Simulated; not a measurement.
Cost and result up the ladder for InCl2(vinyl) (C₂H₃Cl₂In) (8 atoms). The state is a singlet with charge 0. Geometry: r2SCAN-D4/def2-SVP.

```xyz
8

In   -0.9318    0.9504   -0.6293
Cl   -3.0808    1.8878   -0.6576
Cl    0.4877    1.8068   -2.3004
C    -0.1473   -0.5294    0.6798
C     1.1192   -0.9358    0.5214
H    -0.7810   -0.9482    1.4705
H     1.7732   -0.5332   -0.2618
H     1.5606   -1.6985    1.1774
```

Hardware A = 2 threads of AMD EPYC 7R13 on a shared host; B = 2 threads of AMD EPYC 7R13 on a shared host and a share (18 GiB) of an NVIDIA H100 80GB HBM3. Times are rough, and most runs start from the orbitals of an earlier one. ωB97X-V/def2-TZVPD serves as the yardstick here, not as an exact answer. Differences are given only for rows in sets of like size (and for xTB, whose basis is part of the method), since another set adds its own error. Binding counts from free atoms at the same level (In doublet, Cl doublet, C triplet, H doublet; other spins of the atoms weren't run), without zero-point energy or a counterpoise term.

In the def2 sets In takes a core potential, while STO-3G treats all electrons; there is no spin–orbit coupling. Correlated methods freeze 16 core orbitals; core or outer-core shells of In are correlated, in sets that lack core-valence functions.

Correlated methods converge slowly with the basis.

```tsv
level	functions	wall time	binding energy per atom (eV)	difference from ωB97X-V/def2-TZVPD (eV)
HF/STO-3G [A]	58	0.45 s	3.67	–
PBE-D4/def2-SVP [A]	105	1.2 s	3.71	–
PBE0-D4/def2-SVP [A]	105	1.7 s	3.65	–
PBE-D4/def2-TZVP [A]	204	2.3 s	3.70	0.07
MP2/def2-TZVP [A]	204	3.6 s	3.58	-0.05
PBE-D4/def2-TZVPD [A]	249	3.9 s	3.69	0.07
CAM-B3LYP-D4/def2-TZVP [A]	204	4.4 s	3.59	-0.03
CCSD(T)/def2-TZVPP [B]	238	4.4 s	3.53	-0.10
r2SCAN-D4/def2-TZVP [A]	204	4.8 s	3.64	0.01
PBE0-D4/def2-TZVPD [A]	249	5.5 s	3.64	0.01
PBE0-D4/def2-TZVP (with forces) [A]	204	6 s	3.64	0.01
r2SCANh-D4/def2-TZVP [A]	204	6.5 s	3.61	-0.01
ωB97X-V/def2-TZVP [A]	204	9 s	3.63	0.00
ωB97X-V/def2-TZVPD [A]	249	14 s	3.63	0.00
```
